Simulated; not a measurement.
The same ligand exchange along the group O, S, Se.

Isolated molecules relaxed with PBE0-D4/def2-TZVP; ΔE leaves out vibrations. CBS: MP2 limit from def2 TZ/QZ plus the TZ coupled-cluster correction, frozen cores. This one scheme is used for every species. DFT in def2-TZVPP. B3LYP here is the variant with VWN-RPA as its local correlation; programs differ in this. def2 core potentials past Kr. For I, Se outer-core shells are correlated without core-valence functions, which leaves a few kJ/mol of doubt a bond. Scalar relativity is left out up to krypton. Each species was taken in one conformer, which may not be the lowest.

```json
{"reaction": "`N[SiH2]C=O` + HI → `N[SiH2]I` + `C=O`", "HF/CBS(def2) (kcal/mol)": "-28.2", "B3LYP-D4 (kcal/mol)": "-25.6", "ωB97X-V (kcal/mol)": "-25.7", "CCSD(T)/CBS(def2) (kcal/mol)": "-27.2"}
{"reaction": "`N[SiH2]C=S` + HI → `N[SiH2]I` + `C=S`", "HF/CBS(def2) (kcal/mol)": "-24.5", "B3LYP-D4 (kcal/mol)": "-21.2", "ωB97X-V (kcal/mol)": "-21.8", "CCSD(T)/CBS(def2) (kcal/mol)": "-22.5"}
{"reaction": "`N[SiH2]C=[Se]` + HI → `N[SiH2]I` + `C=[Se]`", "HF/CBS(def2) (kcal/mol)": "-23.6", "B3LYP-D4 (kcal/mol)": "-20.1", "ωB97X-V (kcal/mol)": "-20.8", "CCSD(T)/CBS(def2) (kcal/mol)": "-21.3"}
```

Largest T1 diagnostic: 0.016, for `C=S`.

Wall-clock times of runs on species here (2 to 9 atoms): PBE0-D4/def2-TZVPP single point (8 runs), 0.35 to 3.9 s each; wB97X-V/def2-TZVPP single point (8 runs), 0.9 to 11 s each; PBE0-D4/def2-TZVP relaxation (8 runs), 2 to 40 s each; CCSD(T)/def2-TZVPP single point (8 runs), 0.8 s to 2 min each. They ran on 2 to 4 threads of Arm Neoverse V1 (where recorded). Some hosts were shared, and the program was a development build.
